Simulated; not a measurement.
Program: an electronic-structure code. Geometries: PBE0-D4/def2-TZVP. ΔE: electronic, gas phase. CBS: MP2 limit from def2 TZ/QZ plus the TZ coupled-cluster correction, frozen cores. This one scheme is used for every species. Functionals use def2-TZVPP. For Ti outer-core shells are correlated without core-valence functions, which leaves a few kJ/mol of doubt a bond. Scalar relativity is left out up to krypton. One conformer a species, not always the lowest.

Reaction (ligand exchange at a Ti–O bond): `[CH3][Ti-]1([OH])([F])[O]C=CC=[O+]1` + NH₃ → `[CH3][Ti]([NH2])([OH])[F]` + `O=C/C=C\O`

| level | ΔE (eV) |
| --- | --- |
| PBE0-D4 | 0.98 |
| BLYP | 0.84 |

(1) What does CCSD(T)/CBS give? (Estimate.)

Largest T1 diagnostic among the species: 0.023, so the coupled-cluster value is less sure than usual.

Answers

(1) The program gave: +1.08 eV. The listed levels differ from it by -0.10, -0.24 eV.

Leaving LDA and LC-ωPBE aside and taking each functional with its dispersion term where it has one, the values, not all of them listed here, spread over 0.28 eV, from PBE-D4 to B97M-V. LDA lies +0.07 eV from PBE without D4. From PBE to PBE0 (25 % exact exchange), in def2-TZVPP and without D4, ΔE moves by +0.08 eV.

CCSD(T)/CBS has its own doubt, a few kJ/mol and more with outer-core shells, so smaller differences from it don't rank the levels.

Wall times of runs on species here: PBE0-D4/def2-TZVP vibrational analysis (4 runs), 7.5 s to 3.3 min each. They ran on 2 to 4 threads of AMD EPYC 7R13 (where recorded), plus one NVIDIA H100 GPU for 2 of the runs. Some shared hosts and GPUs; development build.
